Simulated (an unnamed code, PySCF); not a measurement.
Gas-phase reaction 4 R1 + R2 → 2 P1 + P2 + P3 + P4, each structure at its B3LYP-D3(BJ)/def2-TZVP stationary point, reached from a drawn start (curvature not checked).
P1, CH4 (SMILES C) (charge 0, multiplicity 1):
```xyz
5

C      0.00000     0.00000     0.00000
H      0.62892     0.62892     0.62892
H     -0.62892    -0.62892     0.62892
H      0.62892    -0.62892    -0.62892
H     -0.62892     0.62892    -0.62892
```
R1: H2 (SMILES [H][H]), charge 0, multiplicity 1.
P2: HCl (SMILES Cl), charge 0, multiplicity 1.
P3, HF (SMILES F) (charge 0, multiplicity 1):
```xyz
2

F      0.0000     0.0000     0.4622
H      0.0000     0.0000    -0.4622
```
P4, SiH4 (SMILES [SiH4]) (charge 0, multiplicity 1, Z-matrix in Å and degrees):
```
Si
H 1 1.4803
H 1 1.4803 2 109.47
H 1 1.4803 2 109.47 3 120.00
H 1 1.4803 2 109.47 3 -120.00
```
R2, C2H6ClFSi (SMILES C[Si](C)(F)Cl) (charge 0, multiplicity 1):
```xyz
11

Si     0.06422    -0.63304     0.05466
F      0.14959    -1.73958    -1.10381
C     -1.58895     0.19463    -0.04579
C      1.51599     0.50388    -0.11238
Cl     0.20391    -1.64897     1.84968
H     -1.69805     0.93247     0.75099
H     -1.70257     0.70472    -1.00494
H     -2.39343    -0.53547     0.05333
H      2.45208    -0.05286    -0.05058
H      1.51120     1.25211     0.68216
H      1.48600     1.02230    -1.07333
```

P less R. No zero-point or thermal terms.

Cores are frozen in the correlated methods.

Run with the unnamed code with Gaussian orbitals; PySCF for the D3/D4 terms. All values are computed, each at the level named.

```json
[
 {"level": "HF/cc-pV(Q+d)Z", "reaction energy (kcal/mol)": "27.51"},
 {"level": "SVWN5/def2-TZVPP", "reaction energy (kcal/mol)": "39.61"},
 {"level": "PBE/def2-TZVPP", "reaction energy (kcal/mol)": "36.25"},
 {"level": "revPBE-D3(BJ)/def2-TZVPP", "reaction energy (kcal/mol)": "40.74"},
 {"level": "B3LYP-D3(BJ)/def2-TZVPP", "reaction energy (kcal/mol)": "39.03"},
 {"level": "BHLYP-D4/def2-TZVPP", "reaction energy (kcal/mol)": "37.69"},
 {"level": "B2PLYP/def2-TZVPP", "reaction energy (kcal/mol)": "36.98"},
 {"level": "MP2/cc-pV(T+d)Z", "reaction energy (kcal/mol)": "[?]"},
 {"level": "MP2/cc-pV(Q+d)Z", "reaction energy (kcal/mol)": "[?]"}
]
```

Q: What belongs in the gaps?

A: 
- MP2/cc-pV(T+d)Z, reaction energy (kcal/mol): 43.78
- MP2/cc-pV(Q+d)Z, reaction energy (kcal/mol): 45.44
